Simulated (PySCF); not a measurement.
`NBNC=O`: 4 charge schemes on one density

CH5BN2O.
Cartesian coordinates in Å at the PBE0-D3(BJ)/def2-SVP level; atoms count from 1:
```xyz
10
CH5BN2O angstrom
N     -1.3679   -0.0746   -0.4464
B     -0.7264    0.1814    0.7577
N      0.7188    0.3666    0.8101
C      1.5830    0.3131   -0.2445
O      1.2726    0.0978   -1.3948
H     -0.8345   -0.1387   -1.3079
H     -2.3653   -0.2087   -0.5174
H     -1.3335    0.2609    1.7998
H      1.1519    0.5565    1.7052
H      2.6465    0.4914    0.0478
```

Density: PBE0/pcSseg-1 (PySCF); schemes: Mulliken, IAO, Hirshfeld and ESP-fitted. Geometry: PBE0-D3(BJ)/def2-SVP, one conformer, isolated molecule.

Task: Tabulate the Mulliken, IAO, Hirshfeld and ESP-fitted charges.

Result: In e; atoms taken as equivalent share a row and are averaged (×n: the atom named and its like, n in all):

| atom | environment | Mulliken | IAO | Hirshfeld | ESP-fitted |
| --- | --- | --- | --- | --- | --- |
| N1 | boron-bound nitrogen | -0.455 | -0.547 | -0.243 | -0.931 |
| B2 | three-coordinate boron | +0.328 | +0.162 | +0.147 | +0.526 |
| N3 | amide nitrogen | -0.499 | -0.409 | -0.161 | -0.654 |
| C4 | amide carbonyl carbon | +0.390 | +0.324 | +0.149 | +0.613 |
| O5 | amide oxygen | -0.438 | -0.467 | -0.254 | -0.548 |
| H6/H7 | N–H hydrogen | +0.207 | +0.281 | +0.122 | +0.407 |
| H8 | B–H hydrogen | -0.022 | -0.005 | -0.066 | -0.131 |
| H9 | amide N–H hydrogen | +0.207 | +0.278 | +0.138 | +0.318 |
| H10 | formyl hydrogen | +0.075 | +0.103 | +0.047 | -0.007 |

Mean size of the charges over all atoms: ESP-fitted 0.454 e, IAO 0.286 e, Mulliken 0.283 e, Hirshfeld 0.145 e. Each set sums to the total charge, 0, to within 0.001 e. The IAO scheme counts the electrons in orthogonalised intrinsic atomic orbitals, a minimal basis polarised so that it spans the occupied orbitals exactly. The ESP scheme fits charges at the nuclei, held to the total charge, to the electrostatic potential on points at 1.4 to 2.0 times the van der Waals radii.

Some averages cover members that differ in this geometry: H6/H7, ESP-fitted +0.378 to +0.436; H6/H7, Hirshfeld +0.108 to +0.135 e.

Lowest charge. The schemes don't all agree: Mulliken N3 (-0.499); IAO N1 (-0.547); Hirshfeld O5 (-0.254); ESP-fitted N1 (-0.931).

Highest charge. All schemes agree: Mulliken C4 (+0.390); IAO C4 (+0.324); Hirshfeld C4 (+0.149); ESP-fitted C4 (+0.613).

Task: How closely do the schemes follow one another over all atoms?

Result: Correlation coefficient and root-mean-square difference: Mulliken with ESP-fitted 0.98, 0.215 e; IAO with Hirshfeld 0.97, 0.175 e; Mulliken with IAO 0.97, 0.081 e; Mulliken with Hirshfeld 0.97, 0.175 e; IAO with ESP-fitted 0.97, 0.222 e; Hirshfeld with ESP-fitted 0.96, 0.370 e.

Task: How many electrons does the ESP-fitted scheme count on N3?

Result: Z − q = 7 − (-0.654) = 7.654.

Cost: the PBE0/pcSseg-1 NMR shielding run behind this (10 atoms in its input) took 5.4 s on one thread (processor not recorded).
